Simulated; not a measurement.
Ideal-gas functions of `F[SiH2]NP` at 500 K and 1 bar, from a frequency run at PBE0-D4/def2-TZVP.

Molar mass 97.1 g/mol, point group C1 (symmetry number 1), electronic degeneracy 1, moments of inertia 46.21, 232.963, 255.757 u Å². Harmonic wavenumbers (cm⁻¹, unscaled): 69, 131, 199, 327, 390, 597, 723, 785, 865, 926, 931, 943, 945, 985, 1148, 1280, 2252, 2266, 2371, 2383, 3633.

Use S(trans) = R[1.5 ln M + 2.5 ln T − 1.1517]; rotational temperatures θ = 24.2544 K / I; S(rot) = R[ln(√π/σ · √(T³/θAθBθC)) + 1.5]; for each mode x = 1.438777 ν̃/T, S = R[x/(eˣ − 1) − ln(1 − e⁻ˣ)] and H = RT x/(eˣ − 1); 1 cm⁻¹ = 0.0119627 kJ/mol; R = 8.31446 J/(mol·K).

**Question.** By hand: the entropy, in J/(mol·K).

**Answer.** Translation 176.7. Rotation: θ = 0.5249, 0.1041, 0.0948 K, giving 116.6. Vibration, mode by mode: 21.77, 16.48, 13.06, 9.12, 7.78, 4.77, 3.58, 3.11, 2.59, 2.26, 2.23, 2.17, 2.16, 1.97, 1.36, 1.00, 0.10, 0.09, 0.07, 0.07, 0.00, in all 95.7. Electronic 0.0. Sum 389.0 J/(mol·K).

**Question.** By hand: H − E and G − E in kJ/mol, counted from the electronic energy.

**Answer.** Zero-point energy ½ × 24149 × 0.0119627 = 144.4; thermal vibration 24.9; translation, rotation and pV give 4 RT = 16.6. H − E = 185.9 kJ/mol, and G − E = 185.9 − 500 × 389.0/1000 = -8.6 kJ/mol.

Vibration gives 25 % of the entropy, 38.2 J/(mol·K) of it from the modes under 150 cm⁻¹: soft modes count most, and the harmonic formula is weakest for them. The sum counts one conformer and one mirror image; others add a mixing term.

Wall-clock times of runs on this molecule (9 atoms): PBE0-D4/def2-TZVP relaxation, 32 s; PBE0-D4/def2-TZVP vibrational analysis, 2.3 min. They ran on 2 threads of Arm Neoverse V1. The hosts were shared, and the program was a development build.
